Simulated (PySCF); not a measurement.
C₆H₉ClO₂.
Numbering: `[CH2:1]=[C:2]([CH2:3][Cl:4])[O:5][C:6](=[O:7])[CH2:8][CH3:9]` (hydrogens: H10, H11 on C1; H12, H13 on C3; H14, H15 on C8; H16, H17, H18 on C9)

The same species was optimised twice, with GFN2-xTB and with PBE0-D3(BJ)/def2-SVP (PySCF), and the same property calculations (PySCF, gas phase) were run on both structures.

```
      coordinate  GFN2-xTB  PBE0-D3(BJ)/def2-SVP  change
       C2–O5 (Å)     1.385                 1.373  -0.012
       C1=C2 (Å)     1.324                 1.336  +0.012
       C8–C9 (Å)     1.522                 1.515  -0.007
       C6–C8 (Å)     1.511                 1.504  -0.007
       C2–C3 (Å)     1.497                 1.490  -0.007
       O5–C6 (Å)     1.352                 1.355  +0.003
      C3–Cl4 (Å)     1.797                 1.794  -0.003
       C6=O7 (Å)     1.197                 1.198  +0.001
   C2–C3–Cl4 (°)     109.4                 111.4    +2.0
    C2–O5–C6 (°)     123.3                 125.2    +1.9
    C1–C2–O5 (°)     125.8                 127.3    +1.5
    C6–C8–C9 (°)     111.7                 113.0    +1.3
    C3–C2–O5 (°)     110.3                 109.1    -1.2
    O5–C6–O7 (°)     125.1                 124.7    -0.4
    O5–C6–C8 (°)     109.1                 109.5    +0.4
    C1–C2–C3 (°)     123.9                 123.6    -0.3
C1–C2–C3–Cl4 (°)       -99                  -115     -16
 C1–C2–O5–C6 (°)        28                    13     -15
 C2–O5–C6–O7 (°)        -1                    -4      -3
 O5–C6–C8–C9 (°)      -169                  -178      -9
```

Rotational constants: A = 2452, B = 701.3, C = 615.7 MHz (GFN2-xTB) against A = 2394, B = 720.3, C = 592.9 MHz (PBE0-D3(BJ)/def2-SVP). Point groups within 0.08 Å: C1 and C1.

On the GFN2-xTB structure: HOMO (eV) -7.57 [PBE0/pcSseg-1]; LUMO (eV) -0.74 [PBE0/pcSseg-1]; dipole (D) 2.57 [PBE0/pcSseg-1]; GIAO shielding of C1 (ppm) 74.1 [PBE0/pcSseg-1]; GIAO shielding of C2 (ppm) 27.3 [PBE0/pcSseg-1]; GIAO shielding of C3 (ppm) 133.7 [PBE0/pcSseg-1]; GIAO shielding of Cl4 (ppm) 810.6 [PBE0/pcSseg-1]; GIAO shielding of O5 (ppm) 84.7 [PBE0/pcSseg-1]; GIAO shielding of C6 (ppm) 8.5 [PBE0/pcSseg-1]; GIAO shielding of O7 (ppm) -109.1 [PBE0/pcSseg-1]; GIAO shielding of C8 (ppm) 154.8 [PBE0/pcSseg-1].

**Question.** What do these properties become on the PBE0-D3(BJ)/def2-SVP structure?

**Answer.** 
| property | level | on GFN2-xTB | on PBE0-D3(BJ)/def2-SVP | change |
| --- | --- | --- | --- | --- |
| HOMO (eV) | PBE0/pcSseg-1 | -7.57 | -7.57 | 0.00 |
| LUMO (eV) | PBE0/pcSseg-1 | -0.74 | -0.69 | +0.05 |
| dipole (D) | PBE0/pcSseg-1 | 2.57 | 1.88 | -0.69 |
| energy, GFN2-xTB geometry as zero (kcal/mol) | PBE0/pcSseg-1 | 0.0 | -1.2 | -1.2 |
| GIAO shielding of C1 (ppm) | PBE0/pcSseg-1 | 74.1 | 75.3 | +1.2 |
| GIAO shielding of C2 (ppm) | PBE0/pcSseg-1 | 27.3 | 26.6 | -0.7 |
| GIAO shielding of C3 (ppm) | PBE0/pcSseg-1 | 133.7 | 132.3 | -1.4 |
| GIAO shielding of Cl4 (ppm) | PBE0/pcSseg-1 | 810.6 | 829.4 | +18.8 |
| GIAO shielding of O5 (ppm) | PBE0/pcSseg-1 | 84.7 | 87.4 | +2.7 |
| GIAO shielding of C6 (ppm) | PBE0/pcSseg-1 | 8.5 | 7.6 | -0.9 |
| GIAO shielding of O7 (ppm) | PBE0/pcSseg-1 | -109.1 | -119.4 | -10.3 |
| GIAO shielding of C8 (ppm) | PBE0/pcSseg-1 | 154.8 | 154.4 | -0.4 |

The heavy atoms differ by 0.219 Å rms after alignment. Among bonds between heavy atoms C1=C2 and C2–O5 change most and about equally (-0.012 to +0.012 Å). Changes are differences of the printed values. Neither structure is proved a minimum here.

The values belong to the conformer `[CH2:1]=[C:2]([CH2:3][Cl:4])[O:5][C:6](=[O:7])[CH2:8][CH3:9]`: C1–C2–C3–Cl4 -115°, C1–C2–O5–C6 13°, C2–O5–C6–O7 -4°, O5–C6–C8–C9 -178°.

Wall time of the runs with 18 atoms in the input: PBE0/pcSseg-1 NMR shielding (2 runs), 31 to 34 s each; PBE0-D3(BJ)/def2-SVP geometry optimisation, 3.3 min. They ran on one thread (processor not recorded). This isn't a like-for-like benchmark.
